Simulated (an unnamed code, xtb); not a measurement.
One start, two levels: C2H11NSi2 (intended: SMILES C[C@H](N)[SiH2][SiH3]), every atom displaced at random, sigma 0.10 A.

```xyz
16

C     -0.6444    -0.8419     2.0254
C     -0.7014    -0.6030     0.5326
N     -0.8111    -1.5323    -0.5257
Si     0.8438     0.8428     0.2397
Si     0.6783     1.4772    -1.9795
H      0.3674    -1.4464     2.2533
H     -0.5468     0.1564     2.6196
H     -1.4959    -1.4524     2.3662
H     -1.7524     0.4183     0.4115
H      0.2749    -2.2298    -0.2250
H     -0.8003    -1.4200    -1.4762
H      2.0996    -0.0567     0.2122
H      0.8960     1.8665     1.0349
H      0.5489     0.2556    -3.0078
H      1.6171     2.3597    -2.1888
H     -0.5737     2.2060    -2.2924
```
Charge 0, spin multiplicity 1.

With GFN2-xTB as run in xtb the first stationary point (minimum) lies 97.1 kcal/mol below the start; the intended bonds are there; point group C1.

What does PBE0/def2-TZVP, restricted (unnamed code) give from the same start?

The same connectivity: the first stationary point (minimum) lies 109.7 kcal/mol below the start; the intended bonds are there; point group C1.
Bond lengths (Å): C1–C2 1.521, C1–H6 1.095, C1–H7 1.092, C1–H8 1.093, C2–N3 1.466, C2–Si4 1.909, C2–H9 1.096, N3–H10 1.014, N3–H11 1.013, Si4–Si5 2.345, Si4–H12 1.494, Si4–H13 1.494, Si5–H14 1.491, Si5–H15 1.488 (the first ones only); angles (°): C2–C1–H6 111.1, C2–C1–H7 111.5, C2–C1–H8 110.0, H6–C1–H7 107.6, H6–C1–H8 107.7, H7–C1–H8 108.8, C1–C2–N3 109.3, C1–C2–Si4 111.4, C1–C2–H9 108.0, N3–C2–Si4 112.9, N3–C2–H9 107.0, Si4–C2–H9 108.0, C2–N3–H10 110.4, C2–N3–H11 111.6 (the first ones only).  Bonds are judged by distance (1.2 times the sum of covalent radii, 1.32 for bridging hydrogen, 1.5 where pieces are held stiffly; atoms across a flat four-ring of two O, N, S or halogen bridges, and doubly bridged s-block atoms, are not joined).
